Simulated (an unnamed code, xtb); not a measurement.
Relative energy of two isomers of C3H9Al

Structure I: `[CH3][Al]([CH3])[CH3]`, a singlet. Structure II: `C[CH2][AlH][CH3]`, a singlet. Both are isolated molecules in the gas phase, relaxed with PBE0-D4/def2-SVP; each stands in its lowest conformer found.

I (Å):

```yaml
atoms:
  - { symbol: C, position_ang: [-2.0003, -1.5492, -2.1563] }
  - { symbol: C, position_ang: [0.1261, -1.3987, 0.4922] }
  - { symbol: C, position_ang: [-2.8293, 0.2793, 0.5871] }
  - { symbol: Al, position_ang: [-1.5675, -0.8891, -0.3592] }
  - { symbol: H, position_ang: [-2.1784, -0.7108, -2.8528] }
  - { symbol: H, position_ang: [-2.9377, -2.1335, -2.1456] }
  - { symbol: H, position_ang: [-1.2170, -2.1867, -2.5961] }
  - { symbol: H, position_ang: [0.2058, -2.4964, 0.5852] }
  - { symbol: H, position_ang: [0.2648, -0.9693, 1.4971] }
  - { symbol: H, position_ang: [0.9874, -1.0875, -0.1252] }
  - { symbol: H, position_ang: [-3.7463, 0.4967, 0.0169] }
  - { symbol: H, position_ang: [-2.3576, 1.2454, 0.8405] }
  - { symbol: H, position_ang: [-3.1336, -0.1669, 1.5505] }
```

II (Å):

```tsv
atom	x (Å)	y (Å)	z (Å)
C	-0.5889	-1.5840	-1.8606
C	-0.1715	-0.7874	-0.6252
C	-2.7896	1.3759	-1.2184
Al	-1.2399	0.8000	-0.1664
H	-1.6188	-1.9674	-1.7735
H	-0.5615	-0.9684	-2.7747
H	0.0623	-2.4555	-2.0425
H	-0.1595	-1.4395	0.2702
H	0.8813	-0.4552	-0.7159
H	-0.8185	1.6496	1.1208
H	-2.6492	2.4042	-1.5958
H	-3.6997	1.4069	-0.5939
H	-2.9988	0.7270	-2.0836
```

Runs give these differences E(II) − E(I): GFN2-xTB −5.5 kcal/mol; HF/STO-3G +17.6 kcal/mol (at GFN2-xTB geometries).

Estimate E(II) − E(I) at the level PBE0-D4/def2-SVP.

Calculated at PBE0-D4/def2-SVP: E(II) − E(I) = +12.5 kcal/mol, so structure I lies lower.

The same difference at several levels:

```tsv
level	geometry	E(II) − E(I) (kcal/mol)	departure from the last row (kcal/mol)	job, with rough time for the two
GFN2-xTB	GFN2-xTB	−5.5	−18.0	optimisation
HF/STO-3G	GFN2-xTB	+17.6	+5.1	single point, 0.24 s
r2SCAN-D4/def2-SVP	GFN2-xTB	+15.4	+2.9	single point, 3.5 s
PBE0-D4/def2-SVP	PBE0-D4/def2-SVP	+12.5		optimisation, 1.9 min
```

As drawn, II has 1 C–C, 1 Al–H in place of 1 C–Al, 1 C–H.

GFN2-xTB puts the two in the other order. The largest departure from PBE0-D4/def2-SVP is that of GFN2-xTB, 18.0 kcal/mol. No coupled-cluster energies are at hand for both structures. No reliable frequencies are at hand for I, so it isn't confirmed as a minimum.

Run with the unnamed code, xtb 6.7.1; the last row on 2 threads of Arm Neoverse V2 on a shared host.
